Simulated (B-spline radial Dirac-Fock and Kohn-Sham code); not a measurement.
Magnetic form factor of the 5d shell of Hs³¹⁺

System: the Hs³¹⁺ ion, configuration [Xe] 4f14 5d9 (predicted ground configuration).

Method: Dirac-Fock orbitals of the configuration average with a finite nucleus. Computed with a B-spline atomic structure program. ⟨j_K⟩ is the integral of the 5d radial density with the spherical Bessel function j_K(4πsr), s = sin θ/λ.

| s (Å⁻¹) | ⟨j0⟩ | ⟨j2⟩ | ⟨j4⟩ |
| --- | --- | --- | --- |
| 0 | 1.0000 | 0.0000 | 0.0000 |
| 0.05 | 0.9931 | 0.0027 | 0.0000 |
| 0.1 | 0.9728 | 0.0108 | 0.0000 |
| 0.15 | 0.9397 | 0.0239 | 0.0002 |
| 0.2 | 0.8949 | 0.0412 | 0.0006 |
| 0.25 | 0.8399 | 0.0621 | 0.0014 |
| 0.3 | 0.7765 | 0.0854 | 0.0029 |
| 0.35 | 0.7066 | 0.1102 | 0.0051 |
| 0.4 | 0.6324 | 0.1353 | 0.0083 |
| 0.45 | 0.5560 | 0.1597 | 0.0126 |
| 0.5 | 0.4793 | 0.1823 | 0.0181 |
| 0.6 | 0.3329 | 0.2187 | 0.0324 |
| 0.7 | 0.2054 | 0.2397 | 0.0508 |
| 0.8 | 0.1047 | 0.2431 | 0.0716 |
| 0.9 | 0.0337 | 0.2300 | 0.0925 |
| 1 | -0.0088 | 0.2037 | 0.1111 |
| 1.1 | -0.0273 | 0.1687 | 0.1252 |
| 1.2 | -0.0277 | 0.1300 | 0.1335 |
| 1.4 | 0.0009 | 0.0581 | 0.1308 |
| 1.6 | 0.0358 | 0.0103 | 0.1068 |

Radial moments of the shell: ⟨r²⟩ = 0.3733, ⟨r⁴⟩ = 0.1940, ⟨r⁶⟩ = 0.1283 in powers of bohr.
